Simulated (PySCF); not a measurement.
C3H6BFO, SMILES FB(CC=C)O. Atoms are numbered in the order given.

```xyz
12

B      0.5190     0.5447     0.6629
C      0.3199    -0.9481     0.1547
C     -0.9709    -1.1214    -0.5956
C     -1.1266    -0.9458    -1.9123
H      0.3929    -1.6395     1.0093
H      1.1836    -1.1685    -0.4994
H     -1.8587    -1.3497     0.0095
H     -0.2733    -0.7239    -2.5648
H     -2.1062    -1.0431    -2.3902
F      1.3957     0.7986     1.6394
O     -0.1359     1.5989     0.1316
H     -0.7410     1.3138    -0.5673
```
Charge 0, spin multiplicity 1.

Geometry optimised at ωB97X-D3(BJ)/def2-SVP. One conformer was computed; it need not be the lowest.

Method: PBE/def2-TZVP (PySCF).

ESP charges are fitted to the potential on shells at 1.4 to 2.0 van der Waals radii. Atomic charges (e):

| atom | meta-Löwdin | Mulliken | IAO | ESP fit |
|---|---|---|---|---|
| B1 | 0.51 | 0.31 | 0.60 | 0.63 |
| C2 | -0.36 | -0.26 | -0.47 | -0.53 |
| C3 | -0.09 | -0.14 | -0.12 | 0.10 |
| C4 | -0.29 | -0.29 | -0.35 | -0.57 |
| H5 | 0.14 | 0.13 | 0.17 | 0.16 |
| H6 | 0.14 | 0.13 | 0.17 | 0.17 |
| H7 | 0.12 | 0.12 | 0.15 | 0.10 |
| H8 | 0.12 | 0.12 | 0.14 | 0.22 |
| H9 | 0.13 | 0.13 | 0.16 | 0.19 |
| F10 | -0.28 | -0.22 | -0.31 | -0.27 |
| O11 | -0.48 | -0.34 | -0.52 | -0.56 |
| H12 | 0.35 | 0.32 | 0.37 | 0.36 |

**Question.** Give the Mayer and Wiberg (Löwdin basis) orders of the bonds. (An estimate is asked for; the answer gives what the named calculation found.)

**Answer.** 
| bond | Mayer | Wiberg |
|---|---|---|
| B1–C2 | 0.99 | 1.17 |
| C2–C3 | 0.99 | 1.23 |
| C3–C4 | 1.93 | 2.16 |
| C2–H5 | 0.93 | 0.80 |
| C2–H6 | 0.92 | 0.78 |
| C3–H7 | 0.95 | 0.82 |
| C4–H8 | 0.95 | 0.89 |
| C4–H9 | 0.95 | 0.89 |
| B1–F10 | 1.21 | 2.07 |
| B1–O11 | 1.43 | 2.06 |
| O11–H12 | 0.86 | 0.92 |
